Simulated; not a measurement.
Reactions of C₃H₃ClF₂ (`C=CC(F)(F)Cl`).

Computed with an electronic-structure code on PBE0-D4/def2-TZVP structures; ΔE is electronic, products minus reactants. CBS: MP2 limit from def2 TZ/QZ plus the TZ coupled-cluster correction, frozen cores. This one scheme is used for every species, atoms too. Functionals use def2-TZVPP. No spin–orbit coupling; open shells (•) take unrestricted orbitals. Spin–orbit coupling would lower the free atoms: a little for C, Cl, F. For Br outer-core shells are correlated without core-valence functions, so the limit isn't a true one: a few kJ/mol of doubt a bond, and 10 to 20 or more in all where bonds break to atoms. Scalar relativity is left out up to krypton. Each species was taken in one conformer, which may not be the lowest.

```csv
reaction,r2SCAN-D4 (kcal/mol),ωB97M-V (kcal/mol),CCSD(T)/CBS(def2) (kcal/mol)
`C=CC(F)(F)Cl` + H₂ → `C=CC(F)F` + HCl,-15.1,-17.1,-18.1
`C=CC(F)(F)Cl` + `OCO` → `C=COCO` + `FC(F)Cl`,8.1,9.2,10.3
`C=CC(F)(F)Cl` + H–F → `C=CC(F)(F)F` + HCl,-8.7,-8.9,-6.6
`C=CC(F)(F)Cl` + H₂O → `OC(F)(F)Cl` + `C=C`,2.9,2.7,5.3
`C=CC(F)(F)Cl` + `BO` → `BOC=C` + `FC(F)Cl`,10.2,10.8,11.4
`C=CC(F)(F)Cl` + HBr → `FC(F)(Cl)Br` + `C=C`,14.3,14.7,15.0
`C=CC(F)(F)Cl` → `F[C]F` + `C=CCl`,64.6,60.1,60.8
`C=CC(F)(F)Cl` + CH₄ → `C=CC(C)(F)Cl` + H–F,-1.6,-3.1,-7.0
`C=CC(F)(F)Cl` + H₂ → `C=CC(F)Cl` + H–F,-12.3,-14.0,-17.5
`C=CC(F)(F)Cl` → 3 C• + Cl• + 2 F• + 3 H•,869.7,866.8,861.3
```

Largest T1 diagnostic: 0.017, for `F[C]F`.

Wall-clock times of runs on species here (2 to 12 atoms): PBE0-D4/def2-TZVPP single point (21 runs), 0.05 to 3.9 s each; PBE0-D4/def2-TZVP vibrational analysis (18 runs), 0.15 s to 2.5 min each. They ran on 2 to 4 threads of various AMD EPYC, Arm Neoverse and Intel Xeon processors (where recorded). Some hosts were shared, so the times are rough. The program was a development build.
